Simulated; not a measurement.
A set of 12 reactions (group exchange), with CCSD(T)/CBS values in kJ/mol:

```
                                                                       reaction      ΔE
                                  `BCC=O` + `C[SiH2]Cl` → `BCC[SiH2]Cl` + `C=O`    53.0
      `[CH3][Cd][O]C(C)(C)C` + `CCC(C)C` → `[CH3][Cd][CH3]` + `CCC(C)OC(C)(C)C`    69.5
                             `B[SiH2]O` + `C/C=N/CF` → `B[SiH](O)F` + `C/C=N/C`  -226.9
                      `C=C[SiH2][GeH3]` + `O[SiH3]` → `C=C[SiH2][SiH2]O` + GeH₄    24.0
                  `BCC=O` + `C[SiH2][GaH][Cl]` → `[BH2][GaH][SiH2]C` + `O=CCCl`   225.3
                              `C/C=C(\F)CS` + GeH₄ → `S[CH2][GeH3]` + `C/C=C\F`    -4.5
         `CS[CH2][SnH3]` + `[CH3][AlH][CH3]` → `[CH3][Al]([CH3])[SnH3]` + `CSC`   -67.4
`OC(O)(F)N[SiH3]` + `[OH][GeH2][SiH3]` → `[OH][GeH2][SiH2][SiH3]` + `NC(O)(O)F`    32.4
`F[SiH2]N[SiH2][SiH3]` + `CB(F)[SiH3]` → `FB([SiH3])C[SiH3]` + `F[SiH2]N[SiH3]`   -13.8
                              `B[SiH2]O` + `C=C(N)CF` → `B[SiH2]CF` + `C=C(N)O`   137.1
    `C[Si](Cl)(Cl)c1ccccc1` + `c1ccccc1` → `Cl[Si](Cl)(c1ccccc1)c1ccccc1` + CH₄    -7.5
            `C[SiH2]C1=C(F)C1` + `[Br][SnH3]` → `C[SiH2][SnH3]` + `FC1=C(Br)C1`   175.8
```

Calculated with an electronic-structure code (gas phase, PBE0-D4/def2-TZVP geometries, no zero-point term in ΔE). CCSD(T)/CBS is the MP2 limit (def2-TZVPP, def2-QZVPP) plus CCSD(T) − MP2 in def2-TZVPP, frozen cores. This one scheme is used for every species. Double bonds are as drawn, so ΔE can hold a change between cis and trans. Functionals use def2-TZVPP. B3LYP here is the variant with VWN-RPA as its local correlation; programs differ in this. def2 core potentials past Kr. For Br, Cd, Ga, Ge, Sn outer-core shells are correlated without core-valence functions, which leaves a few kJ/mol of doubt a bond. Scalar relativity is left out up to krypton. Each species was taken in one conformer, which may not be the lowest.

(1) Give the mean, mean absolute and largest difference (level minus CCSD(T)/CBS, kJ/mol) for: PBE-D4, r2SCAN-D4, PBE0-D4, ωB97M-V, B2PLYP, PBE, PBE0, B3LYP, HF/def2-TZVPP, MP2/def2-TZVPP, CCSD/def2-TZVPP, CCSD(T)/def2-TZVPP, MP2/def2-QZVPP, HF/CBS(def2). (Best estimate.)

The largest T1 diagnostic in the set is 0.015, for `C=O` (customary mark 0.02).

CCSD(T)/CBS is a level of theory with its own doubt, and the functionals carry their triple-zeta basis error, so these figures describe this set and don't rank the functionals.

Answers

(1) Computed: 
| level | mean | mean absolute | largest |
| --- | --- | --- | --- |
| PBE-D4 | -3.8 | 11.6 | -24.5 |
| r2SCAN-D4 | 0.8 | 6.4 | -11.6 |
| PBE0-D4 | -2.2 | 8.6 | -16.2 |
| ωB97M-V | 0.9 | 4.5 | -9.1 |
| B2PLYP | 2.0 | 3.3 | 7.1 |
| PBE | -2.3 | 12.5 | -23.6 |
| PBE0 | -0.7 | 9.5 | -16.8 |
| B3LYP | 2.4 | 6.1 | 13.2 |
| HF/def2-TZVPP | 8.8 | 9.8 | 30.9 |
| MP2/def2-TZVPP | 0.0 | 5.4 | -10.5 |
| CCSD/def2-TZVPP | 0.4 | 1.9 | -4.4 |
| CCSD(T)/def2-TZVPP | -0.8 | 2.4 | -8.8 |
| MP2/def2-QZVPP | 0.6 | 4.9 | 9.9 |
| HF/CBS(def2) | 9.3 | 10.3 | 32.6 |

Wall-clock times of runs on species here (4 to 27 atoms): PBE-D4/def2-TZVPP single point (45 runs), 0.3 to 20 s each on 2 to 11 threads, plus one NVIDIA H100 GPU for 6 of the runs; r2SCAN-D4/def2-TZVPP single point (45 runs), 0.6 to 22 s each on 2 to 11 threads, plus one NVIDIA H100 GPU for 6 of the runs; CCSD(T)/def2-QZVPP single point (4 runs), 4.8 to 33 s each on 2 threads, plus one NVIDIA H100 GPU for one of the runs; wB97M-V/def2-TZVPP single point (45 runs), 0.9 to 24 s each on 2 to 11 threads, plus one NVIDIA H100 GPU for 6 of the runs; PBE0-D4/def2-TZVP relaxation (45 runs), 0.85 s to 2.1 min each on 2 to 11 threads, plus one NVIDIA H100 GPU for 7 of the runs; PBE0-D4/def2-TZVP vibrational analysis (29 runs), 1.7 s to 8.7 min each on 2 to 4 threads, plus one NVIDIA H100 GPU for one of the runs. They ran on various AMD EPYC, Arm Neoverse and Intel Xeon processors (where recorded). Some hosts and some GPUs were shared with other jobs. The program was a development build.
